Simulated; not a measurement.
Problem. All-electron atom: Rf IV in [Hg] 5f14 6p5 7s1 7p1 (not the ground configuration). Calculated with a radial shooting solver on a logarithmic mesh with Libxc functionals: Dirac Kohn-Sham, PBE, spin-unpolarised, spherical densities, point nucleus; open shells fill j = l - 1/2 first. Some entries of the table are withheld. Estimate them.

orbital,occ.,eigenvalue (Ry),<r^2> (bohr^2),<1/r> (bohr^-1)
1s1/2,2,-11599.53,0.0001798,(1)
2s1/2,2,-2277.602,0.002595,41.24
2p1/2,2,-2202.380,0.001733,40.98
2p3/2,4,-1672.412,0.002888,26.31
3s1/2,2,-598.2323,0.01696,14.67
3p1/2,2,-564.5158,0.01505,14.52
3p3/2,4,-438.5115,0.02106,10.61
3d3/2,4,-388.7616,0.01555,10.51
3d5/2,6,-365.4347,0.01710,9.847
4s1/2,2,-164.8146,0.07693,6.267
4p1/2,2,-149.1905,0.07566,6.135
4p3/2,4,-114.3862,0.1007,4.802
4d3/2,4,-90.75484,0.09712,4.632
4d5/2,6,-84.75398,0.1045,4.396
4f5/2,6,-53.62244,0.09259,4.168
4f7/2,8,-51.91751,0.09595,4.079
5s1/2,2,-40.93173,0.3085,2.859
5p1/2,2,(2),0.3266,2.738
5p3/2,4,(3),0.4352,2.222
5d3/2,4,(4),0.5148,2.005
5d5/2,6,(5),0.5578,1.908
6s1/2,2,-8.15596,1.431,1.205
6p1/2,2,-6.09878,1.724,1.085
6p3/2,3,-4.50740,2.458,0.8729
5f5/2,6,-3.87950,0.9958,1.440
5f7/2,8,-3.65655,1.055,1.399
6d3/2,0,-2.28783,4.474,0.6382
7s1/2,1,-2.23222,7.643,0.4869
6d5/2,0,-2.16298,4.915,0.6054
7p1/2,1,-1.74463,(6),(7)
7p3/2,0,-1.48093,(8),(9)
6f5/2,0,-0.82744,19.02,0.2937
6f7/2,0,-0.82090,19.43,0.2912

Solution. 
(1) 1s1/2 <1/r> (bohr^-1): 158.3
(2) 5p1/2 eigenvalue (Ry): -34.36886
(3) 5p3/2 eigenvalue (Ry): -25.04908
(4) 5d3/2 eigenvalue (Ry): -15.70650
(5) 5d5/2 eigenvalue (Ry): -14.35090
(6) 7p1/2 <r^2> (bohr^2): 10.01
(7) 7p1/2 <1/r> (bohr^-1): 0.4232
(8) 7p3/2 <r^2> (bohr^2): 13.17
(9) 7p3/2 <1/r> (bohr^-1): 0.3664

The run behind this needed 0.35 s on one thread (processor not recorded).
